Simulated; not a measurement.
Sn(H)(NMe2) (C₂H₇NSn), SMILES C[N](C)[SnH] (connectivity only; charge and spin as stated), neutral, multiplicity 1.

Coordinates come from a B3LYP-D3(BJ)/def2-SVP optimisation. The structure was generated by enumeration; whether it is a known compound was not checked. The def2 effective core potentials stand for the cores of Sn; spin–orbit coupling is left out.

Two levels are set side by side: PBE/def2-SVPD and CAM-B3LYP/def2-SVPD. Energy differences of separate SCF runs at the same geometry; the states with an electron removed or added have multiplicity 2 and 2. Differences are taken from unrounded values.

```json
[
 {"quantity": "vertical ionisation energy (eV)", "PBE": "8.06"},
 {"quantity": "vertical electron affinity (eV)", "PBE": "0.22"},
 {"quantity": "vertical singlet–triplet gap (eV)", "PBE": "2.38"}
]
```

Task: These are the PBE values. What does CAM-B3LYP give? (Estimate from the structure and the level; the computed values follow.)

Result: 
```csv
quantity,CAM-B3LYP,PBE minus CAM-B3LYP
vertical ionisation energy (eV),8.10,-0.04
vertical electron affinity (eV),0.35,-0.13
vertical singlet–triplet gap (eV),2.54,-0.16
```
